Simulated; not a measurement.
Stepwise reaction of `COB(F)F` with hydrogen sulfide, as a gas-phase model of exchange steps in deposition or etching. ΔE in kJ/mol.

Computed with an electronic-structure code on PBE0-D4/def2-TZVP structures; ΔE is electronic, products minus reactants. CCSD(T)/CBS is the MP2 limit (def2-TZVPP, def2-QZVPP) plus CCSD(T) − MP2 in def2-TZVPP, frozen cores. This one scheme is used for every species. Functionals use def2-TZVPP. B3LYP here is the variant with VWN-RPA as its local correlation; programs differ in this. Each species was taken in one conformer, which may not be the lowest.

```tsv
step	reaction	PBE-D4	B3LYP-D4	ωB97M-V	CCSD(T)/CBS
2	`COB(F)S` + H₂S → `COB(S)S` + H–F	63.7	77.0	77.7	67.2
```

**Question.** Give the row of step 1, `COB(F)F` + H₂S → `COB(F)S` + H–F. (An estimate is asked.)

**Answer.** Computed: 
```tsv
step	reaction	PBE-D4	B3LYP-D4	ωB97M-V	CCSD(T)/CBS
1	`COB(F)F` + H₂S → `COB(F)S` + H–F	70.7	83.6	83.5	77.0
```

**Question.** By hand: ΔE of the 2 steps together at CCSD(T)/CBS.

**Answer.** (77.0) + (67.2) = 144.2 kJ/mol, or 72.1 kJ/mol a step.

In ΔE each step is lower than the one before. All are uphill at CCSD(T)/CBS. PBE-D4 differs from CCSD(T)/CBS by -6.3 to -3.5 kJ/mol a step. Isolated molecules leave out the surface, adducts and barriers. Largest T1 diagnostic: 0.013.

Wall-clock times of runs on species here (2 to 10 atoms): B97M-V/def2-TZVPP single point (3 runs), 0.45 to 10 s each; PBE0-D4/def2-TZVP vibrational analysis (3 runs), 1.2 s to 1.9 min each; wB97M-V/def2-TZVPP single point (5 runs), 0.55 to 14 s each; MP2/def2-QZVPP single point, 25 s. They ran on 2 threads of AMD EPYC 7R13 (where recorded). Some hosts were shared, so the times are rough. The program was a development build.
